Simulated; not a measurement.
I42+, 11 electrons, occupied as [Ne] 3s1. Method: Dirac Kohn-Sham, PBE, spin-unpolarised, spherical densities, finite nucleus; Fermi nuclear charge, rms radius 4.75 fm; computed with a radial shooting solver on a logarithmic mesh with Libxc functionals.

Unscreened Slater integrals over Kohn-Sham orbitals (eV). Large and small components are both included. Empty in this configuration: 3p1/2.

\begin{tabular}{lr}
integral & value \\ \hline
F0(3s1/2,3s1/2) & 88.675 \\
F0(3s1/2,2p3/2) & 115.92 \\
G1(3s1/2,2p3/2) & 12.121 \\
F0(3s1/2,2p1/2) & 116.99 \\
G1(3s1/2,2p1/2) & 12.295 \\
F0(3s1/2,2s1/2) & 113.71 \\
G0(3s1/2,2s1/2) & 10.175 \\
F0(3s1/2,3p1/2) & 90.996 \\
G1(3s1/2,3p1/2) & 57.274 \\
F0(2p3/2,2p3/2) & 243.19 \\
F2(2p3/2,2p3/2) & 116.10 \\
F0(2p3/2,2p1/2) & 249.79 \\
G2(2p3/2,2p1/2) & 115.00 \\
F0(2p3/2,2s1/2) & 225.73 \\
G1(2p3/2,2s1/2) & 127.43 \\
F0(2p3/2,3p1/2) & 123.26 \\
G2(2p3/2,3p1/2) & 13.780 \\
F0(2p1/2,2p1/2) & 257.13 \\
F0(2p1/2,2s1/2) & 230.80 \\
G1(2p1/2,2s1/2) & 125.23 \\
F0(2p1/2,3p1/2) & 124.66 \\
G0(2p1/2,3p1/2) & 13.486 \\
F0(2s1/2,2s1/2) & 214.67 \\
F0(2s1/2,3p1/2) & 119.87 \\
G1(2s1/2,3p1/2) & 10.376 \\
F0(3p1/2,3p1/2) & 93.903 \\
\end{tabular}

Timing: the run behind this needed 0.05 s (wall time) on one thread (processor not recorded).
